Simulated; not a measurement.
Reactions of `C[SiH]([SiH3])[SeH]`.

Calculated with an electronic-structure code (gas phase, PBE0-D4/def2-TZVP geometries, no zero-point term in ΔE). CBS: MP2 limit from def2 TZ/QZ plus the TZ coupled-cluster correction, frozen cores. Functionals use def2-TZVPP. def2 core potentials past Kr. For Sb, Se, Sn outer-core shells are correlated without core-valence functions, which leaves a few kJ/mol of doubt a bond. Scalar relativity is left out up to krypton. One conformer a species, not always the lowest.

```json
{"reaction": "`C[SiH]([SiH3])[SeH]` + `N[SiH]1CS1` → `N[SiH]([SiH3])[SeH]` + `C[SiH]1CS1`", "HF/CBS(def2) (kJ/mol)": "9", "B2PLYP (kJ/mol)": "9", "ωB97M-V (kJ/mol)": "9", "PBE-D4 (kJ/mol)": "8"}
{"reaction": "`C[SiH]([SiH3])[SeH]` + `N[SiH2][SbH2]` → `C[SiH]([SiH3])[SbH2]` + `N[SiH2][SeH]`", "HF/CBS(def2) (kJ/mol)": "-15", "B2PLYP (kJ/mol)": "-17", "ωB97M-V (kJ/mol)": "-17", "PBE-D4 (kJ/mol)": "-18"}
{"reaction": "`C[SiH]([SiH3])[SeH]` + `C=[N][AlH][CH2]C` → `C=N[SiH](C)[SiH3]` + `C[CH2][AlH][SeH]`", "HF/CBS(def2) (kJ/mol)": "-24", "B2PLYP (kJ/mol)": "-19", "ωB97M-V (kJ/mol)": "-21", "PBE-D4 (kJ/mol)": "-17"}
{"reaction": "`C[SiH]([SiH3])[SeH]` + `[F][SnH]([F])[F]` → `[F][SnH]([F])[SiH3]` + `C[SiH](F)[SeH]`", "HF/CBS(def2) (kJ/mol)": "-133", "B2PLYP (kJ/mol)": "-129", "ωB97M-V (kJ/mol)": "-129", "PBE-D4 (kJ/mol)": "-114"}
{"reaction": "`C[SiH]([SiH3])[SeH]` + `CB(N)S` → `C[SiH](N)[SeH]` + `CB([SiH3])S`", "HF/CBS(def2) (kJ/mol)": "66", "B2PLYP (kJ/mol)": "67", "ωB97M-V (kJ/mol)": "66", "PBE-D4 (kJ/mol)": "73"}
```

(1) Give the CCSD(T)/CBS values in the same order. (An estimate is asked.)

Largest T1 diagnostic: 0.015, for `[F][SnH]([F])[F]`.

## Answers

(1) The program gave: 10, -18, -22, -124, 66 kJ/mol.

Wall-clock times of runs on species here (5 to 14 atoms): PBE-D4/def2-TZVPP single point (16 runs), 1.2 to 6 s each; B97M-V/def2-TZVPP single point (13 runs), 3.7 to 17 s each; PBE0-D4/def2-TZVP relaxation (16 runs), 9 to 92 s each; PBE0-D4/def2-TZVP vibrational analysis (13 runs), 41 s to 5.2 min each. They ran on 2 to 4 threads of various AMD EPYC, Arm Neoverse and Intel Xeon processors (where recorded). Some hosts were shared with other jobs. The program was a development build.
